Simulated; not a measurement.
Starting geometry of a relaxation: ClH5O2Si2 (intended: SMILES O[Si](O)([SiH3])Cl), torsions set: H6-O1-Si2-Cl5 = -60 deg, Cl5-Si2-O3-H7 = -60 deg, Cl5-Si2-Si4-H8 = -60 deg.

```xyz
10

O     -0.4899     0.2123     2.0077
Si     0.0451     0.5484     0.4119
O      1.7425     0.8054     0.4185
Si    -0.4461    -1.1780    -0.9188
Cl    -0.9209     2.2655    -0.2971
H     -0.2428     1.0165     2.5302
H      1.9722     0.9921    -0.5265
H     -1.9005    -1.3936    -0.9186
H      0.2314    -2.3845    -0.4217
H      0.0090    -0.8841    -2.2856
```
Charge 0, spin multiplicity 1.

Question: What does the optimisation end at, by PBE0/def2-TZVP, restricted?

Answer: After 15 energy evaluations the energy has fallen by 40.11 kJ/mol and the intended bonds are there. The end point (C1): minimum. The set torsions now read -68, -29, -59°.

Final geometry:
```xyz
10

O     -0.4116     0.2630     1.8924
Si     0.0941     0.5529     0.3731
O      1.7042     0.8542     0.4108
Si    -0.5255    -1.2759    -0.9363
Cl    -0.8065     2.2545    -0.3993
H     -0.1525     0.8773     2.5833
H      2.0575     1.4591    -0.2437
H     -2.0028    -1.4298    -0.9291
H      0.1085    -2.5174    -0.4206
H     -0.0655    -1.0380    -2.3305
```

Bonds are judged by distance (1.2 times the sum of covalent radii, 1.32 for bridging hydrogen, 1.5 where pieces are held stiffly; atoms across a flat four-ring of two O, N, S or halogen bridges, and doubly bridged s-block atoms, are not joined).
